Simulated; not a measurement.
Q: All-electron calculation, scalar-relativistic Kohn-Sham, LB94 model potential, spin-polarised, spherical densities, finite nucleus; open shells are filled with parallel spins first (spin-orbit coupling, left out, can overturn this in heavy ions); Fermi nuclear charge, rms radius of each element as measured or else 0.836 A^(1/3) + 0.57 fm. Program: a radial shooting solver on a logarithmic mesh with Libxc functionals. Response by self-consistent Sternheimer equations with the Hartree and adiabatic LDA kernel, the relativistic mass of each level held fixed and spin-orbit coupling left out. For heavy and open-shell atoms this level of theory can miss by tens of per cent. Estimate the static dipole polarisabilities of V2+ ([Ar] 3d3) and Cf2+ ([Rn] 5f10) and the C6 coefficients of the three pairs.

A: alpha = 4.286 and 10.49 bohr^3; C6 = 13.08 (V2+-V2+), 31.55 (V2+-Cf2+), 76.17 (Cf2+-Cf2+) hartree bohr^6.

Of two timed runs behind this, the shorter took 1.1 s of wall time and the longer 3.8 s, on one thread (processor not recorded).
